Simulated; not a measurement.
Values are calculated unless marked as measured or tabulated.
A nucleus of charge 92.5 with 91 electrons, 91 electrons, occupied as [Rn] 5f5.

Code: a radial shooting solver on a logarithmic mesh with Libxc functionals. Model: Dirac Kohn-Sham, PBEsol, spin-unpolarised, spherical densities, finite nucleus; open shells are shared between the two j in proportion to 2j + 1; Fermi nuclear charge, rms radius 5.7436 fm.

Energy parts (Ry):
total: -56906.6838
kinetic: 69779.6949
electron-nucleus: -146928.7148
Hartree: 21194.9973
exchange-correlation: -952.6613

Orbitals (lengths in bohr, moments of r in powers of bohr; r(max) is where P^2 peaks):
| orbital | occ. | eigenvalue (Ry) | <r^2> | r(max) | <1/r> | small-component weight |
|---|---|---|---|---|---|---|
| 1s1/2 | 2 | -8610.475 | 0.0002583 | 0.008054 | 123.6 | 1.29e-01 |
| 2s1/2 | 2 | -1611.796 | 0.003800 | 0.04819 | 31.29 | 3.04e-02 |
| 2p1/2 | 2 | -1556.323 | 0.002612 | 0.03431 | 31.28 | 3.06e-02 |
| 2p3/2 | 4 | -1267.514 | 0.003776 | 0.04331 | 22.93 | 2.58e-02 |
| 3s1/2 | 2 | -407.7580 | 0.02458 | 0.1360 | 11.38 | 1.04e-02 |
| 3p1/2 | 2 | -382.1261 | 0.02204 | 0.1258 | 11.30 | 1.04e-02 |
| 3p3/2 | 4 | -315.4955 | 0.02816 | 0.1437 | 9.092 | 9.01e-03 |
| 3d3/2 | 4 | -274.2970 | 0.02111 | 0.1104 | 8.997 | 8.90e-03 |
| 3d5/2 | 6 | -260.8082 | 0.02274 | 0.1151 | 8.553 | 8.55e-03 |
| 4s1/2 | 2 | -104.3696 | 0.1139 | 0.3026 | 4.882 | 3.80e-03 |
| 4p1/2 | 2 | -92.72818 | 0.1134 | 0.2984 | 4.776 | 3.70e-03 |
| 4p3/2 | 4 | -75.30415 | 0.1409 | 0.3330 | 4.015 | 3.16e-03 |
| 4d3/2 | 4 | -56.60171 | 0.1401 | 0.3207 | 3.836 | 2.95e-03 |
| 4d5/2 | 6 | -53.40055 | 0.1488 | 0.3306 | 3.680 | 2.82e-03 |
| 4f5/2 | 6 | -28.80705 | 0.1422 | 0.2808 | 3.415 | 2.47e-03 |
| 4f7/2 | 8 | -27.96906 | 0.1465 | 0.2851 | 3.357 | 2.42e-03 |
| 5s1/2 | 2 | -23.42439 | 0.4888 | 0.6281 | 2.170 | 1.23e-03 |
| 5p1/2 | 2 | -18.87368 | 0.5305 | 0.6458 | 2.059 | 1.13e-03 |
| 5p3/2 | 4 | -14.72229 | 0.6605 | 0.7180 | 1.775 | 9.44e-04 |
| 5d3/2 | 4 | -8.03598 | 0.8412 | 0.7759 | 1.550 | 7.48e-04 |
| 5d5/2 | 6 | -7.42263 | 0.8985 | 0.7997 | 1.490 | 7.06e-04 |
| 6s1/2 | 2 | -3.92670 | 2.443 | 1.346 | 0.9004 | 2.88e-04 |
| 6p1/2 | 2 | -2.64185 | 3.114 | 1.475 | 0.7909 | 2.25e-04 |
| 6p3/2 | 4 | -2.00532 | 4.138 | 1.682 | 0.6712 | 1.69e-04 |
| 5f5/2 | 2.14286 | -0.64891 | 3.113 | 1.051 | 0.8902 | 2.78e-04 |
| 5f7/2 | 2.85714 | -0.59125 | 3.444 | 1.075 | 0.8571 | 2.61e-04 |

The highest occupied level is 5f7/2 at -8.044 eV. The electron density at the nucleus is 6.464e+06 e/bohr^3. The density falls to 0.001 e/bohr^3 at r = 4.00 bohr.

Timing: the calculation behind this took 0.26 s (wall time) on one thread (processor not recorded).
